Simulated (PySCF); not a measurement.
CH10FNSi3, SMILES F[SiH2]C[SiH2]N[SiH3]. Atoms are numbered in the order given.

```xyz
16

F      2.8694    -0.4437    -1.2418
Si     2.6079    -0.0529     0.3239
C      0.9127     0.7082     0.4519
Si    -0.3743    -0.0808    -0.6854
N     -2.0091     0.4325    -0.3487
Si    -3.1040    -0.1630     0.8676
H      2.6865    -1.3118     1.1171
H      3.6936     0.8823     0.7346
H      0.9616     1.7910     0.2382
H      0.5639     0.6042     1.4968
H     -0.0668     0.2937    -2.0955
H     -0.3039    -1.5615    -0.5029
H     -2.3248     1.2439    -0.8779
H     -2.4867    -1.3968     1.4362
H     -4.4450    -0.4878     0.2909
H     -3.3300     0.8123     1.9826
```

Geometry optimised at r2SCAN-D4/def2-SVP. This is a generated structure with no PubChem entry under its InChIKey; it may be hypothetical. One conformer was computed; it need not be the lowest.

The numbers are results of PBE/def2-TZVP (PySCF), not measurements.

Atomic charges (e):

```json
[
 {"atom": "F1", "IAO": "-0.53", "meta-Löwdin": "-0.49", "Löwdin": "0.00"},
 {"atom": "Si2", "IAO": "1.06", "meta-Löwdin": "0.90", "Löwdin": "0.16"},
 {"atom": "C3", "IAO": "-0.89", "meta-Löwdin": "-0.73", "Löwdin": "-0.51"},
 {"atom": "Si4", "IAO": "0.86", "meta-Löwdin": "0.70", "Löwdin": "0.17"},
 {"atom": "N5", "IAO": "-0.91", "meta-Löwdin": "-0.77", "Löwdin": "-0.21"},
 {"atom": "Si6", "IAO": "?", "meta-Löwdin": "0.55", "Löwdin": "0.14"},
 {"atom": "H7", "IAO": "?", "meta-Löwdin": "-0.11", "Löwdin": "-0.04"},
 {"atom": "H8", "IAO": "?", "meta-Löwdin": "-0.10", "Löwdin": "-0.04"},
 {"atom": "H9", "IAO": "?", "meta-Löwdin": "0.14", "Löwdin": "0.15"},
 {"atom": "H10", "IAO": "?", "meta-Löwdin": "0.15", "Löwdin": "0.16"},
 {"atom": "H11", "IAO": "-0.12", "meta-Löwdin": "-0.09", "Löwdin": "-0.02"},
 {"atom": "H12", "IAO": "-0.13", "meta-Löwdin": "-0.10", "Löwdin": "-0.02"},
 {"atom": "H13", "IAO": "?", "meta-Löwdin": "0.24", "Löwdin": "0.18"},
 {"atom": "H14", "IAO": "?", "meta-Löwdin": "-0.09", "Löwdin": "-0.03"},
 {"atom": "H15", "IAO": "?", "meta-Löwdin": "-0.10", "Löwdin": "-0.04"},
 {"atom": "H16", "IAO": "?", "meta-Löwdin": "-0.11", "Löwdin": "-0.05"}
]
```

Complete the blanks. (An estimate is asked for; the answer gives what the named calculation found.)


- Si6, IAO: 0.70
- H7, IAO: -0.14
- H8, IAO: -0.14
- H9, IAO: 0.17
- H10, IAO: 0.18
- H13, IAO: 0.27
- H14, IAO: -0.11
- H15, IAO: -0.13
- H16, IAO: -0.14

Give the Mayer and Wiberg (Löwdin basis) orders of the bonds. (An estimate is asked for; the answer gives what the named calculation found.)


```csv
bond,Mayer,Wiberg
F1–Si2,1.09,1.70
Si2–C3,1.02,1.23
C3–Si4,0.94,1.16
Si4–N5,1.13,1.40
N5–Si6,1.14,1.45
Si2–H7,0.93,0.93
Si2–H8,0.93,0.93
C3–H9,0.91,0.83
C3–H10,0.91,0.82
Si4–H11,0.95,0.91
Si4–H12,0.95,0.90
N5–H13,0.89,0.88
Si6–H14,0.95,0.95
Si6–H15,0.94,0.96
Si6–H16,0.93,0.96
```
